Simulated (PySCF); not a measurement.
Structure and isotropic susceptibility

Theory: GIAO PBE0/pcSseg-1 magnetisability, rotational g tensor and spin-rotation constants, non-relativistic, gas phase (PySCF). Geometry: PBE0-D3(BJ)/def2-SVP.

Each molecule in one low-energy conformer. The parent is C#[C][GaH][CH2][CH2][GeH3].

The calculation is non-relativistic, which matters for the atoms heavier than Zn.

**Question.** How does the isotropic susceptibility change along this series?
- C#[C][GaH][CH2][CH2][GeH3] (base)
- C#[C][GaH][CH2]C[SiH3] (Ge replaced by Si)
- C#[C][GaH]/[CH]=[CH]\[GeH3] (C-C bond made double)

**Answer.** 
```csv
molecule,"χ, cgs (10⁻⁶ cm³/mol)",magnetisability anisotropy (10⁻³⁰ J/T²)
C#[C][GaH][CH2][CH2][GeH3],-94.2,94
C#[C][GaH][CH2]C[SiH3],-83.6,115
C#[C][GaH]/[CH]=[CH]\[GeH3],-81.4,235
```
The isotropic susceptibility is lowest for C#[C][GaH][CH2][CH2][GeH3] and highest for C#[C][GaH]/[CH]=[CH]\[GeH3].

Time and hardware: 3 timed runs behind this (inputs of 13 to 15 atoms) needed 25 to 55 s of wall time each, on one thread of various Arm Neoverse processors. The hosts were shared with other jobs.
